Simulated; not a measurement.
Reactions of C2H7Sb, SMILES `[CH3][SbH][CH3]`.

Gas-phase electronic energies from the program, PBE0-D4/def2-TZVP geometries. CCSD(T)/CBS is the MP2 limit (def2-TZVPP, def2-QZVPP) plus CCSD(T) − MP2 in def2-TZVPP, frozen cores. This one scheme is used for every species, atoms too. DFT in def2-TZVPP. B3LYP here is the variant with VWN-RPA as its local correlation; programs differ in this. No spin–orbit coupling; open shells (•) take unrestricted orbitals. Spin–orbit coupling would lower the free atoms: a little for C. Elements past krypton have def2 core potentials. For Sb outer-core shells are correlated without core-valence functions, so the limit isn't a true one: a few kJ/mol of doubt a bond, and 10 to 20 or more in all where bonds break to atoms. One conformer a species, not always the lowest.

| reaction | CCSD(T)/CBS(def2) (kcal/mol) |
| --- | --- |
| `[CH3][SbH][CH3]` + `CC(=O)O` → `[CH3][SbH][C](C)=O` + CH₃OH | 28.7 |
| `[CH3][SbH][CH3]` → 2 C• + 7 H• + Sb• | ? |
| `[CH3][SbH][CH3]` + `[CH3]`• → `[CH2][SbH][CH3]`• + CH₄ | -2.9 |
| `[CH3][SbH][CH3]` + `CCO` → `CC[O][SbH][CH3]` + CH₄ | ? |
| `[CH3][SbH][CH3]` + CH₃SH → `C[S][SbH][CH3]` + CH₄ | -18.8 |
| `[CH3][SbH][CH3]` → `[CH2]` (triplet) + `[CH3][SbH2]` | 110.0 |
| `[CH3][SbH][CH3]` + H• → `[CH3][Sb][CH3]`• + H₂ | -38.0 |
| `[CH3][SbH][CH3]` + H₂O → `[CH3][SbH][OH]` + CH₄ | ? |
| `[CH3][SbH][CH3]` + NH₃ → `[CH3][SbH][NH2]` + CH₄ | -2.4 |
| `[CH3][SbH][CH3]` → `[CH2][SbH][CH3]`• + H• | 110.0 |

Question: Fill in the missing values. (Best estimate.)

Answer: Computed: `[CH3][SbH][CH3]` → 2 C• + 7 H• + Sb•: +797.7 kcal/mol; `[CH3][SbH][CH3]` + `CCO` → `CC[O][SbH][CH3]` + CH₄: -9.1 kcal/mol; `[CH3][SbH][CH3]` + H₂O → `[CH3][SbH][OH]` + CH₄: -7.3 kcal/mol.

Largest T1 diagnostic: 0.015, for `[CH3][SbH][C](C)=O`.

Wall times of runs on species here (2 to 14 atoms): PBE0-D4/def2-TZVPP single point (19 runs), 0.05 to 5.5 s each on 2 to 4 threads, plus one NVIDIA H100 GPU for one of the runs; PBE0-D4/def2-TZVP vibrational analysis (16 runs), 0.15 s to 2.1 min each on 2 to 4 threads. They ran on various AMD EPYC, Arm Neoverse and Intel Xeon processors (where recorded). Some hosts and some GPUs were shared, so the times are rough. The program was a development build.
